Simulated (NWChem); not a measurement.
System: C₂H₉BO; SMILES of its parts CBC.O

Here is an NWChem input.

```
start job
memory heap 200 mb stack 900 mb global 1100 mb
geometry units angstroms noautoz
  B      0.155044    -0.085744    -0.480854
  H     -0.031240     0.006971    -1.695779
  C      1.148443     1.014928     0.145908
  H      0.948718     2.061499    -0.178426
  H      2.183867     0.794019    -0.194358
  H      1.188340     1.005343     1.260065
  C      0.252485    -1.576790     0.096396
  H      1.210634    -2.027762    -0.242200
  H     -0.554951    -2.248110    -0.263841
  H      0.271916    -1.628003     1.209918
  O     -1.441109     0.441581     0.078562
  H     -1.475939     1.394180    -0.144269
  H     -1.377117     0.419888     1.056251
end
basis spherical
  * library 3-21g
end
dft
  xc xpbe96 cpbe96
  iterations 150
  mulliken
end
task dft energy
```

Parts of the log:

```
             Northwest Computational Chemistry Package (NWChem) 7.3.0
             --------------------------------------------------------

 C1  symmetry detected

                             Geometry "geometry" -> ""
                             -------------------------

 Output coordinates in angstroms (scale by  1.889725989 to convert to a.u.)

  No.       Tag          Charge          X              Y              Z
 ---- ---------------- ---------- -------------- -------------- --------------
    1 B                    5.0000     0.13658165    -0.11410825    -0.49240477
    2 H                    1.0000    -0.01969743    -0.00681593    -1.71035623
    3 C                    6.0000     1.34843350     0.74940624     0.12152424
    4 H                    1.0000     1.38883057     1.80734342    -0.22420757
    5 H                    1.0000     2.30959268     0.29598061    -0.20598580
    6 H                    1.0000     1.38098222     0.75377297     1.23595278
    7 C                    6.0000    -0.10378034    -1.57722419     0.11377040
    8 H                    1.0000     0.73064587    -2.23756251    -0.20834559
    9 H                    1.0000    -1.03944066    -2.05844057    -0.24029839
   10 H                    1.0000    -0.10047913    -1.60886766     1.22818476
   11 O                    8.0000    -1.30348464     0.76760290     0.04380121
   12 H                    1.0000    -1.12374262     1.69919678    -0.19731554
   13 H                    1.0000    -1.24964160     0.75201866     1.02221799

 Effective nuclear repulsion energy (a.u.)     124.9696729577

  pbe96 is a nonlocal functional; adding pw91lda local functional.

                                 NWChem DFT Module
                                 -----------------

 Summary of "ao basis" -> "ao basis" (spherical)
 ------------------------------------------------------------------------------
       Tag                 Description            Shells   Functions and Types
 ---------------- ------------------------------  ------  ---------------------
 B                           3-21g                   5        9   3s2p
 H                           3-21g                   2        2   2s
 C                           3-21g                   5        9   3s2p
 O                           3-21g                   5        9   3s2p

            General Information
            -------------------
          SCF calculation type: DFT
          Wavefunction type:  closed shell.
          No. of atoms     :    13
          No. of electrons :    34
           Alpha electrons :    17
            Beta electrons :    17
          Charge           :     0
          Spin multiplicity:     1
          Use of symmetry is: off; symmetry adaption is: off
          Maximum number of iterations: 150
          AO basis - number of functions:    54
                     number of shells:    38
          Convergence on energy requested:  1.00D-06
          Convergence on density requested:  1.00D-05
          Convergence on gradient requested:  5.00D-04

              XC Information
              --------------
          PerdewBurkeErnzerhof Exchange Functional  1.000
            Perdew 1991 LDA Correlation Functional  1.000 local
           PerdewBurkeErnz. Correlation Functional  1.000 non-local

             Grid Information
             ----------------
          Grid used for XC integration:  medium
          Radial quadrature: Mura-Knowles
          Angular quadrature: Lebedev.
          Tag              B.-S. Rad. Rad. Pts. Rad. Cut. Ang. Pts.
          ---              ---------- --------- --------- ---------
          B                   0.85       49           7.0       434
          H                   0.35       45          11.0       434
          C                   0.70       49          10.0       434
          O                   0.60       49           9.0       434
          Grid pruning is: on
          Number of quadrature shells:   601
          Spatial weights used:  Erf1

      Superposition of Atomic Density Guess
      -------------------------------------

 Sum of atomic energies:        -178.15820549

      Non-variational initial energy
      ------------------------------

 Total energy =    -180.255181
 1-e energy   =    -487.311007
 2-e energy   =     182.086153
 HOMO         =      -0.343577
 LUMO         =       0.110794

     ---------------------------------------------
      Total Density - Mulliken Population Analysis
     ---------------------------------------------

    Atom       Charge   Shell Charges
 -----------   ------   -------------------------------------------------------
    1 B    5     4.51   1.99  0.44  1.06  0.57  0.45
    2 H    1     1.05   0.45  0.60
    3 C    6     7.11   1.99  0.40  1.64  1.21  1.87
    4 H    1     0.75   0.41  0.35
    5 H    1     0.75   0.40  0.35
    6 H    1     0.76   0.41  0.35
    7 C    6     7.12   1.99  0.40  1.64  1.21  1.87
    8 H    1     0.75   0.40  0.34
    9 H    1     0.75   0.41  0.34
   10 H    1     0.76   0.40  0.35
   11 O    8     8.71   1.99  0.43  2.17  1.42  2.72
   12 H    1     0.49   0.31  0.18
   13 H    1     0.50   0.31  0.19

   convergence    iter        energy       DeltaE   RMS-Dens  Diis-err
 ---------------- ----- ----------------- --------- --------- ---------
 d= 0,ls=0.0,diis     1   -180.3993138974 -3.05D+02  1.64D-02  5.63D-01
 d= 0,ls=0.0,diis     2   -180.4379826941 -3.87D-02  8.90D-03  1.82D-01
 d= 0,ls=0.0,diis     3   -180.4472455886 -9.26D-03  3.61D-03  1.24D-01
 d= 0,ls=0.0,diis     4   -180.4590578440 -1.18D-02  8.42D-04  2.14D-03
 d= 0,ls=0.0,diis     5   -180.4592961329 -2.38D-04  2.64D-04  3.45D-04
  Resetting Diis
 d= 0,ls=0.0,diis     6   -180.4593337868 -3.77D-05  5.72D-05  4.69D-06
 d= 0,ls=0.0,diis     7   -180.4593347053 -9.18D-07  9.54D-06  5.20D-08

         Total DFT energy =     -180.459334705268
      One electron energy =     -491.312216818295
           Coulomb energy =      212.361620021028
    Exchange-Corr. energy =      -26.478410865731
 Nuclear repulsion energy =      124.969672957730

 Numeric. integr. density =       33.999995872257

                       DFT Final Molecular Orbital Analysis
                       ------------------------------------

 Vector   15  Occ=2.000000D+00  E=-2.856919D-01
              MO Center=  7.5D-02, -8.2D-02, -1.2D-01, r^2= 3.7D+00
   Bfn.  Coefficient  Atom+Function         Bfn.  Coefficient  Atom+Function
  ----- ------------  ---------------      ----- ------------  ---------------
    48      0.362884  11 O  px               44      0.322779  11 O  px
    14      0.193359   3 C  px               24      0.179667   5 H  s
    30     -0.175917   7 C  py               18      0.165268   3 C  px
    34     -0.164454   7 C  py               37      0.159546   8 H  s
    23      0.149457   5 H  s                36      0.138905   8 H  s

 Vector   16  Occ=2.000000D+00  E=-2.299615D-01
              MO Center=  3.1D-01, -3.8D-01, -1.1D-01, r^2= 2.7D+00
   Bfn.  Coefficient  Atom+Function         Bfn.  Coefficient  Atom+Function
  ----- ------------  ---------------      ----- ------------  ---------------
    30     -0.290920   7 C  py                4      0.277600   1 B  py
    34     -0.271464   7 C  py               14     -0.193148   3 C  px
    18     -0.187783   3 C  px               32     -0.177734   7 C  s
    17      0.175666   3 C  s                15     -0.164421   3 C  py
    19     -0.155464   3 C  py                3      0.152277   1 B  px

 Vector   17  Occ=2.000000D+00  E=-2.197570D-01
              MO Center=  2.4D-01, -8.3D-02, -6.3D-01, r^2= 2.6D+00
   Bfn.  Coefficient  Atom+Function         Bfn.  Coefficient  Atom+Function
  ----- ------------  ---------------      ----- ------------  ---------------
    11     -0.323216   2 H  s                 5      0.299330   1 B  pz
    10     -0.235610   2 H  s                17      0.182786   3 C  s
    41     -0.173002  10 H  s                26     -0.167295   6 H  s
     9      0.159382   1 B  pz               18     -0.155123   3 C  px
    14     -0.152032   3 C  px               16     -0.131786   3 C  pz

 Vector   18  Occ=0.000000D+00  E= 2.328125D-03
              MO Center= -9.3D-01,  1.1D+00,  3.7D-01, r^2= 2.9D+00
   Bfn.  Coefficient  Atom+Function         Bfn.  Coefficient  Atom+Function
  ----- ------------  ---------------      ----- ------------  ---------------
    47      0.935527  11 O  s                54     -0.738131  13 H  s
    52     -0.724766  12 H  s                49      0.288200  11 O  py
    24     -0.249191   5 H  s                 6      0.243110   1 B  s
    17      0.237422   3 C  s                50      0.234198  11 O  pz
    37     -0.227801   8 H  s                45      0.168048  11 O  py

 Vector   19  Occ=0.000000D+00  E= 8.098138D-02
              MO Center= -9.6D-01,  9.9D-01,  4.5D-01, r^2= 2.9D+00
   Bfn.  Coefficient  Atom+Function         Bfn.  Coefficient  Atom+Function
  ----- ------------  ---------------      ----- ------------  ---------------
    54     -0.979112  13 H  s                52      0.897991  12 H  s
    50      0.539781  11 O  pz               41     -0.378977  10 H  s
    49     -0.353949  11 O  py               32      0.350277   7 C  s
    26     -0.306987   6 H  s                46      0.296807  11 O  pz
    20      0.233697   3 C  pz               35      0.211638   7 C  pz

[...]
```

Level: PBE/3-21G. Geometry: optimised at PBE-D3(BJ)/def2-SVP.
